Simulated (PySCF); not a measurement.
Cl₄Te, triplet, geometry from GFN2-xTB (a higher spin typed on purpose: for a closed-shell molecule this is an excited state) (all electrons, no relativity).

The PySCF input:
```python
from pyscf import gto, scf, dft

mol = gto.M(
    atom='''
Te   -0.00000000    0.00000000   -0.00000000
Cl    1.50529057   -1.91103356   -0.16539007
Cl    1.91460967    1.50159192    0.15746220
Cl   -1.50510087    1.91713111   -0.06769397
Cl   -1.91479936   -1.50768947    0.07562184
''',
    basis='sto-3g',
    spin=2,
    verbose=3,
)

mf = dft.UKS(mol)
mf.xc = 'revpbe'
mf.kernel()
```

### Question
What is the computed Mulliken (on the basis functions themselves) charges in atom order (REVPBE/STO-3G run with PySCF)?

### Answer
Te1 0.81, Cl2 -0.20, Cl3 -0.20, Cl4 -0.20, Cl5 -0.20

### Question
Predict the dipole moment from REVPBE/STO-3G.

### Answer
0.00 D

### Question
What number of basis functions does REVPBE/STO-3G give?

### Answer
63

These values belong to the state on which the SCF converged, which isn't shown to be the lowest.
